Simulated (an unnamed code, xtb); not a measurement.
## Two isomers of C6H9S2+

Structure X is `CCCc1cs[cH+]s1`, a singlet and structure Y is `CC[c+]1scc(C)s1`, a singlet. Both are isolated ions in the gas phase, relaxed with PBE-D3(BJ)/def2-SVP; the shapes shown needn't be the lowest conformers.

X (Å):

```xyz
17

C     0.0828   -0.4648   -0.1653
C     0.8880    0.8318   -0.2065
C     0.0185    2.1074   -0.2097
C    -0.8791    2.2255   -1.4051
C    -2.2479    2.3751   -1.4169
C    -1.6140    2.3135   -3.8633
S    -3.0246    2.4712   -2.9554
S    -0.1705    2.1416   -3.0076
H    -0.5735   -0.5807   -1.0534
H    -0.5615   -0.5113    0.7365
H     0.7542   -1.3444   -0.1382
H     1.5619    0.8970    0.6718
H     1.5609    0.8474   -1.0941
H    -0.6253    2.1412    0.6931
H     0.6668    3.0097   -0.1673
H    -2.8771    2.4392   -0.5165
H    -1.6351    2.3224   -4.9651
```

Y (Å):

```xyz
17

C     0.0095    3.7610    0.2092
C     0.8913    2.6869   -0.4317
C     0.3848    1.2867   -0.2758
C     0.1401   -1.2670   -0.2293
C    -1.1164   -0.8100    0.0805
C    -2.3298   -1.6329    0.3769
S     1.3676   -0.0850   -0.5154
S    -1.2356    0.9388    0.1249
H     0.4570    4.7583    0.0402
H    -0.0849    3.6118    1.3030
H    -1.0059    3.7793   -0.2371
H     0.9924    2.8763   -1.5264
H     1.9289    2.7264   -0.0347
H     0.4222   -2.3281   -0.2990
H    -3.1453   -1.4225   -0.3448
H    -2.0803   -2.7080    0.3129
H    -2.7174   -1.4265    1.3954
```

Question: Which of the two would you expect CCSD(T)/def2-SVP + ΔMP2/def2-TZVPP electronic energies to favour?

Answer: Structure Y; the calculation gives E(Y) − E(X) = −6.9 kcal/mol.

How the difference moves with the method:

```json
{"level": "PBE-D3(BJ)/def2-SVP", "geometry": "PBE-D3(BJ)/def2-SVP", "E(Y) − E(X) (kcal/mol)": "−9.5", "departure from the last row (kcal/mol)": "−2.5", "job, with rough time for the two": "optimisation, 2 min"}
{"level": "HF/def2-SVP", "geometry": "PBE-D3(BJ)/def2-SVP", "E(Y) − E(X) (kcal/mol)": "−9.9", "departure from the last row (kcal/mol)": "−2.9", "job, with rough time for the two": "part of the CCSD(T) run"}
{"level": "MP2/def2-SVP", "geometry": "PBE-D3(BJ)/def2-SVP", "E(Y) − E(X) (kcal/mol)": "−7.5", "departure from the last row (kcal/mol)": "−0.5", "job, with rough time for the two": "part of the CCSD(T) run"}
{"level": "CCSD(T)/def2-SVP", "geometry": "PBE-D3(BJ)/def2-SVP", "E(Y) − E(X) (kcal/mol)": "−7.8", "departure from the last row (kcal/mol)": "−0.9", "job, with rough time for the two": "single point"}
{"level": "CCSD(T)/def2-SVP + ΔMP2/def2-TZVPP", "geometry": "PBE-D3(BJ)/def2-SVP", "E(Y) − E(X) (kcal/mol)": "−6.9", "departure from the last row (kcal/mol)": "", "job, with rough time for the two": "single point, 2.5 min"}
```

As drawn, both hold the same kinds of bond in the same numbers. Structure X has 1 methyl group, Y 2.

The levels shown agree on the order. The largest departure from CCSD(T)/def2-SVP + ΔMP2/def2-TZVPP is that of HF/def2-SVP, 2.9 kcal/mol. Levels run at GFN2-xTB geometries aren't shown. The last row adds to CCSD(T) the change of the MP2 difference between the two basis sets, here +0.9 kcal/mol.

With thermal terms from frequencies at re-optimised GFN2-xTB minima (ideal gas, soft modes damped towards free rotors, one conformer each, 298.15 K, 1 atm): the zero-point term adds −0.9 kcal/mol; ΔH is −7.4 and ΔG −8.2 kcal/mol.

The correlated steps freeze 16 core orbitals. Codes used: unnamed code, xtb 6.7.1; the last row on 4 threads of Arm Neoverse V1 on a shared host.
